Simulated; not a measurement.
Reaction (redistribution): `O[CH2][Al]([F])[Cl]` + `O[SiH2]CBr` → `[F][Al]([Cl])[Br]` + `OCC[SiH2]O`

Program: an electronic-structure code. Geometries: PBE0-D4/def2-TZVP. ΔE: electronic, gas phase. CBS: MP2 limit from def2 TZ/QZ plus the TZ coupled-cluster correction, frozen cores. Functionals use def2-TZVPP. B3LYP here is the variant with VWN-RPA as its local correlation; programs differ in this. For Br outer-core shells are correlated without core-valence functions, which leaves a few kJ/mol of doubt a bond. Scalar relativity is left out up to krypton. Each species was taken in one conformer, which may not be the lowest.

`O[CH2][Al]([F])[Cl]`:

```xyz
8

O    -1.591   -0.190   -0.503
C    -0.213   -0.052   -0.829
Al    0.902    0.337    0.736
F     2.385    1.036    0.644
Cl    0.178   -0.209    2.619
H    -1.682   -0.780    0.248
H     0.161   -0.927   -1.383
H    -0.140    0.785   -1.531
```

`O[SiH2]CBr`:

Cartesian coordinates in Å:
```
O 0.838 0.525 1.679
Si -0.375 0.315 0.582
C 0.289 -0.283 -1.068
Br -1.250 -0.414 -2.256
H 1.131 -0.235 2.182
H -1.001 1.640 0.382
H -1.362 -0.686 1.062
H 0.988 0.412 -1.531
H 0.742 -1.274 -1.031
```

`[F][Al]([Cl])[Br]`:

Cartesian coordinates in Å:
```
F 1.357 1.077 0.225
Al 0.081 0.084 -0.011
Cl -1.086 0.339 -1.697
Br -0.352 -1.499 1.484
```

`OCC[SiH2]O`:

Cartesian coordinates in Å:
```
O 0.530 1.308 0.928
C -0.738 1.048 0.331
C -0.871 -0.447 0.135
Si 0.571 -1.185 -0.818
O 1.971 -1.044 0.034
H 0.639 2.256 1.029
H -1.539 1.434 0.975
H -0.810 1.560 -0.638
H -1.800 -0.658 -0.407
H -0.950 -0.947 1.107
H 0.650 -0.481 -2.134
H 0.351 -2.632 -1.068
H 1.995 -0.214 0.524
```

| level | ΔE (kJ/mol) |
| --- | --- |
| ωB97X-V | -205.9 |
| ωB97M-V | -204.4 |
| PBE | -188.7 |
| B3LYP | -195.6 |
| MP2/def2-TZVPP | -211.8 |
| HF/def2-QZVPP | -222.0 |
| HF/CBS(def2) | -222.0 |
| CCSD/CBS(def2) | -211.0 |

(1) What does CCSD(T)/CBS give? (Estimate.)

Largest T1 diagnostic among the species: 0.011.

Answers

(1) Computed: -208.4 kJ/mol. The listed levels differ from it by 2.5, 4.0, 19.7, 12.8, -3.4, -13.6, -13.6, -2.6 kJ/mol.

From PBE to PBE0 (25 % exact exchange), in def2-TZVPP and without D4, ΔE moves by −13.2 kJ/mol. In def2-TZVPP, CCSD(T) changes the Hartree–Fock value by +14.9 kJ/mol (the triples alone add +2.5 kJ/mol) and MP2 changes it by +10.3 kJ/mol.

CCSD(T)/CBS has its own doubt, a few kJ/mol and more with outer-core shells, so smaller differences from it don't rank the levels.

Wall-clock times of runs on species here (4 to 13 atoms): PBE0-D4/def2-TZVPP single point (4 runs), 2 to 4.7 s each; B97M-V/def2-TZVPP single point (3 runs), 4.4 to 14 s each; wB97M-V/def2-TZVPP single point (4 runs), 6.5 to 19 s each; MP2/def2-QZVPP single point (4 runs), 8.5 to 31 s each; PBE0-D4/def2-TZVP vibrational analysis (3 runs), 45 s to 2.9 min each; CCSD(T)/def2-TZVPP single point (4 runs), 29 s to 3.2 min each. They ran on 2 to 4 threads of various Arm Neoverse and Intel Xeon processors (where recorded). Some hosts were shared, and the program was a development build.
